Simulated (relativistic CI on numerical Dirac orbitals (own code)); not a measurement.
**What each ingredient does to the levels of Lv LXXVIII**

Base calculation: Dirac-Coulomb-Breit CI, KLI orbitals optimised for each configuration, a model potential for QED, unscaled Slater integrals.

Configurations in the expansion (outside the closed core [Ar] 3d10): 4s²4p⁶4d³, 4s²4p⁶4d²4f, 4s²4p⁵4d⁴, 4s4p⁶4d⁴, 4s4p⁶4d³4f, 4s²4p⁶4d4f5s, 4s²4p⁶4d²5s, 4s²4p⁶4d²5p, 4s²4p⁵4d³5s, 4s²4p⁶4d²5d, 4s²4p⁶4d4f², 4s²4p⁶4f³, 4s4p⁶4d4f³, 4s²4p⁶4f²5s, 4s²4p⁶4f²5p, 4s²4p⁶4d5s², 4s²4p⁶4f5s², 4s4p⁶4d4f5s², 4s²4p⁶5s²5p. Double excitations out of closed p, d and f shells are left out; levels of such configurations are missing from the list, as are those of other unlisted configurations, and high levels can miss mixing partners. These lack a partner that the ground configuration has and come out too high: 4s²4p⁵4d³5s, 4s²4p⁶4d²5d.

The lowest level and the first level of each name with at least 55 % of one term (blank where a level has no safe partner in the second run):

```json
{"Level": "4s²4p⁶4d³ ²D3/2", "Base (eV)": "0.000", "Shift (eV)": "0.000"}
{"Level": "4s²4p⁶4d³ ⁴F5/2", "Base (eV)": "183.739", "Shift (eV)": "-0.304"}
{"Level": "4s²4p⁶4d³ ⁴F7/2", "Base (eV)": "373.805", "Shift (eV)": "-0.417"}
{"Level": "4s²4p⁶4d³ ²H11/2", "Base (eV)": "385.279", "Shift (eV)": "-0.627"}
{"Level": "4s²4p⁶4d³ ²F7/2", "Base (eV)": "391.275", "Shift (eV)": "+0.017"}
{"Level": "4s²4p⁶4d²4f ⁴I°9/2", "Base (eV)": "558.479", "Shift (eV)": "-0.899"}
{"Level": "4s²4p⁵4d⁴ ²K°15/2", "Base (eV)": "708.127", "Shift (eV)": "-0.688"}
```

At this charge energies of transitions that change n are usually good to better than 1 %, and those within a shell (Δn = 0) to a few per cent.

Problem. One thing was changed in a second run, which moved the levels as shown. Which?
A. Breit term removed
B. only the first 3 configurations
C. QED terms removed
D. one mean potential for all configurations

Solution. B. Only the first 3 configurations. With fewer configurations the levels that remain lose their mixing partners.

LS names give the leading component of a level, which can be under half, so a name can repeat, a term be missing and a line seem to break the LS rules.

Of two timed runs behind this, the shorter took 0.35 s of wall time and the longer 2.1 s, on one thread of Intel Xeon Platinum 8375C (Ice Lake). The hosts were shared, so the times are rough.
